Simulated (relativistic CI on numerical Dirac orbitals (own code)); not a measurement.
Slater and spin-orbit integrals, Bk XCI

Calculated at this level of theory: Dirac-Coulomb-Breit CI, orbitals from a KLI potential per configuration, QED by a radiative potential, unscaled Slater integrals (own radial code, finite nucleus).

Slater integrals F^k, G^k are unscaled and averaged over j, outside the closed core 1s2; ζ comes from projecting the Hamiltonian with its Breit term on Σ l·s of the shell.

- 2s2 2p3: F^2(2p,2p) = 1.9229e+06, ζ(2p) = 2.8055e+07 cm⁻¹; <r>(2p) = 0.04743, <r^2>(2p) = 0.00279 (bohr units).
- 2s 2p4: F^2(2p,2p) = 1.9219e+06, G^1(2s,2p) = 2.1582e+06, ζ(2p) = 2.8034e+07 cm⁻¹; <r>(2s) = 0.05078, <r^2>(2s) = 0.00312, <r>(2p) = 0.04745, <r^2>(2p) = 0.002793 (bohr units).
- 2p5: ζ(2p) = 2.8014e+07 cm⁻¹; <r>(2p) = 0.04749, <r^2>(2p) = 0.002798 (bohr units).

Averages of the first 10 configurations, taken without configuration mixing, which lowers the lowest level and can move excited configurations by several eV; other configurations of the list can lie among them:

| Configuration | Parity | States | Average energy above the lowest level (eV) |
| --- | --- | --- | --- |
| 2s2 2p3 | odd | 20 | 5195.6 |
| 2s 2p4 | even | 30 | 9251.2 |
| 2p5 | odd | 6 | 13397.4 |
| 2s2 2p2 3s | even | 30 | 21843.9 |
| 2s2 2p2 3p | odd | 90 | 23035.0 |
| 2p4 3s | even | 30 | 29965.3 |
| 2s2 2p2 3d | even | 150 | 23886.7 |
| 2p4 3p | odd | 90 | 31135.5 |
| 2p4 3d | even | 150 | 31988.8 |
| 2s 2p3 3s | odd | 80 | 25859.1 |

Cost: the run behind this took 0.47 s (wall time) on one thread (processor not recorded).
